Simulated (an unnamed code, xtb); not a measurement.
System: KO, charge 0, multiplicity 2. SMILES: [O][K]

Atoms: K1, O2. Bonds: K1-O2.

Optimised bond lengths (Å) and angles (degrees) at several levels: GFN1-xTB with xtb; GFN2-xTB with xtb; HF/def2-TZVP with the unnamed code; SVWN5/def2-TZVP with the unnamed code; PBE/def2-TZVP with the unnamed code; B3LYP-D3(BJ)/def2-TZVP with the unnamed code; wB97X-V/def2-TZVP with the unnamed code.

```csv
coordinate,GFN1-xTB,GFN2-xTB,HF/def2-TZVP,SVWN5/def2-TZVP,PBE/def2-TZVP,B3LYP-D3(BJ)/def2-TZVP,wB97X-V/def2-TZVP
K1-O2,2.102,2.140,2.238,[?],2.193,2.203,2.203
```

### Question
What belongs in the gaps?

### Answer

- K1-O2, SVWN5/def2-TZVP: 2.130
